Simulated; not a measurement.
Values are calculated unless marked as measured or tabulated.
Bh+, configuration [Rn] 5f14 6d4 7s2.

Code: a radial shooting solver on a logarithmic mesh with Libxc functionals. Model: scalar-relativistic Kohn-Sham, r2SCAN, spin-polarised, spherical densities, finite nucleus; open shells are filled with parallel spins first (spin-orbit coupling, left out, can overturn this in heavy ions); meta-GGA in the generalised Kohn-Sham scheme; Fermi nuclear charge, rms radius 5.97 fm (estimated from 0.836 A^(1/3) + 0.57 fm).

Energy parts (eV):
total: -1128859.09
kinetic: 1439901.77
electron-nucleus: -2959060.51
Hartree: 407300.68
exchange-correlation: -17001.02

Orbitals (lengths in bohr, moments of r in powers of bohr; r(max) is where P^2 peaks):
\begin{tabular}{lrrrr}
orbital & occ. & eigenvalue (eV) & <r> & r(max) \\ \hline
1s down & 1 & -170046.5 & 0.01069 & 0.005937 \\
1s up & 1 & -170046.5 & 0.01069 & 0.005937 \\
2s up & 1 & -33903.63 & 0.04482 & 0.03746 \\
2s down & 1 & -33903.48 & 0.04482 & 0.03746 \\
2p up & 3 & -26274.71 & 0.04411 & 0.03389 \\
2p down & 3 & -26274.58 & 0.04411 & 0.03389 \\
3s up & 1 & -8988.609 & 0.1164 & 0.1076 \\
3s down & 1 & -8988.598 & 0.1164 & 0.1076 \\
3p up & 3 & -6933.061 & 0.1246 & 0.1146 \\
3p down & 3 & -6933.046 & 0.1246 & 0.1146 \\
3d up & 5 & -5556.359 & 0.1146 & 0.09472 \\
3d down & 5 & -5556.280 & 0.1146 & 0.09472 \\
4s up & 1 & -2510.568 & 0.2488 & 0.2385 \\
4s down & 1 & -2510.479 & 0.2488 & 0.2385 \\
4p up & 3 & -1842.576 & 0.2754 & 0.2629 \\
4p down & 3 & -1842.516 & 0.2754 & 0.2629 \\
4d up & 5 & -1315.589 & 0.2845 & 0.2655 \\
4d down & 5 & -1315.501 & 0.2845 & 0.2655 \\
4f up & 7 & -808.3682 & 0.2720 & 0.2254 \\
4f down & 7 & -808.2766 & 0.2720 & 0.2254 \\
5s up & 1 & -623.8019 & 0.4983 & 0.4802 \\
5s down & 1 & -623.5077 & 0.4984 & 0.4802 \\
5p up & 3 & -406.4885 & 0.5704 & 0.5435 \\
5p down & 3 & -406.2600 & 0.5706 & 0.5436 \\
5d up & 5 & -218.9960 & 0.6494 & 0.6001 \\
5d down & 5 & -218.8194 & 0.6493 & 0.6003 \\
6s up & 1 & -109.1014 & 1.060 & 0.9791 \\
6s down & 1 & -108.0951 & 1.050 & 0.9760 \\
6p up & 3 & -55.3081 & 1.337 & 1.193 \\
6p down & 3 & -52.8826 & 1.317 & 1.182 \\
5f up & 7 & -46.5792 & 0.8321 & 0.6849 \\
5f down & 7 & -46.0922 & 0.8250 & 0.6845 \\
7s up & 1 & -16.1179 & 2.628 & 2.333 \\
6d up & 4 & -14.3458 & 2.014 & 1.631 \\
7s down & 1 & -13.7764 & 2.804 & 2.436 \\
6d down & 0 & -11.0906 & 2.090 & 1.617 \\
\end{tabular}

The highest occupied level is 7s down at -13.776 eV. Spin moment in Bohr magnetons: 4.

Run time: the calculation behind this took 0.34 s on one thread (processor not recorded).
